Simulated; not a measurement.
Polarisability of the einsteinium ion Es3+, [Rn] 5f10, at imaginary frequency. All-electron calculation, scalar-relativistic Kohn-Sham, LDA (Slater exchange, Perdew-Wang correlation), spin-polarised, spherical densities, finite nucleus; open shells are filled with parallel spins first (spin-orbit coupling, left out, can overturn this in heavy ions); Fermi nuclear charge, rms radius 5.85 fm (estimated from 0.836 A^(1/3) + 0.57 fm). Program: a radial shooting solver on a logarithmic mesh with Libxc functionals. Response by self-consistent Sternheimer equations with the Hartree and adiabatic LDA kernel, the relativistic mass of each level held fixed and spin-orbit coupling left out.

w (hartree)  alpha1(iw) (bohr^3)
0.00266                    7.256
0.0143                     7.254
0.0360                     7.243
0.0697                     7.206
0.118                      7.118
0.186                      6.940
0.280                      6.626
0.413                      6.144
0.605                      5.471
0.892                      4.581
1.35                       3.480
2.12                       2.295
3.59                       1.245
6.94                      0.4961
17.5                      0.1134

Static values: alpha1 = 7.256 bohr^3 (1.075 angstrom^3; uncoupled 15.94). C6 = 51.43, triple-dipole C9 = 252.0 atomic units. One-pole (London) frequency 4 C6 / (3 alpha1^2) = 1.302 hartree, against 1.209 for minus the highest occupied eigenvalue.

Time and hardware: the calculation behind this took 2.5 s of wall time on one thread (processor not recorded).
